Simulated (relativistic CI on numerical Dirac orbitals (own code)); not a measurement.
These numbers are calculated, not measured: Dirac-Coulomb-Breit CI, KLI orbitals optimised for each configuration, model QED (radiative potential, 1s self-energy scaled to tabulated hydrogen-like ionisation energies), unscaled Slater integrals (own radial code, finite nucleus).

Configurations in the expansion (outside the closed core [Ne]): 3s2 3p6 3d4, 3s2 3p5 3d5, 3s2 3p4 3d6, 3s 3p6 3d5, 3p6 3d6, 3s 3p5 3d6, 3s2 3p6 3d3 4s, 3s2 3p6 3d3 4p, 3s2 3p4 3d5 4s, 3s2 3p6 3d3 4d, 3s2 3p5 3d4 4s, 3s2 3p6 3d3 4f, 3s2 3p4 3d5 4p, 3s2 3p6 3d2 4s2, 3s2 3p5 3d4 4p, 3s2 3p6 3d2 4s 4p, 3s2 3p5 3d4 4f, 3s2 3p6 3d3 5s, 3s2 3p5 3d3 4s2, 3s2 3p6 3d3 5p, 3s2 3p6 3d2 4p 4d, 3p6 3d5 4s. Levels of other configurations are missing.

At this charge energies of transitions that change n are usually good to better than 1 %, and those within a shell (Δn = 0) to a few per cent.

Outline of the computed level scheme of Bh LXXXVI. Lowest level of each configuration: 3s2 3p6 3d4 3P_0 at 0.00 eV; 3s2 3p5 3d5 3F°_4 at 902.06 eV.

Some strong electric-dipole decays among the lowest 45 levels: 3s2 3p5 3d5 3D°_1 → 3s2 3p6 3d4 3P_0 (8.0e+12 s⁻¹); 3s2 3p5 3d5 3F°_2 → 3s2 3p6 3d4 5D_1 (2.3e+11 s⁻¹); 3s2 3p5 3d5 3F°_3 → 3s2 3p6 3d4 1D_2 (1.3e+11 s⁻¹); 3s2 3p5 3d5 3D°_1 → 3s2 3p6 3d4 1D_2 (5.4e+10 s⁻¹); 3s2 3p5 3d5 3F°_3 → 3s2 3p6 3d4 3F_3 (3.8e+10 s⁻¹); 3s2 3p5 3d5 3F°_2 → 3s2 3p6 3d4 3F_3 (3.8e+10 s⁻¹); 3s2 3p5 3d5 3F°_3 → 3s2 3p6 3d4 5D_2 (3.8e+10 s⁻¹); 3s2 3p5 3d5 3F°_4 → 3s2 3p6 3d4 1G_4 (3.7e+10 s⁻¹).

LS names give the leading component of a level, which can be under half, so a name can repeat, a term be missing and a line seem to break the LS rules.

Timing: the calculation behind this needed 20 s of wall time on one thread (processor not recorded).
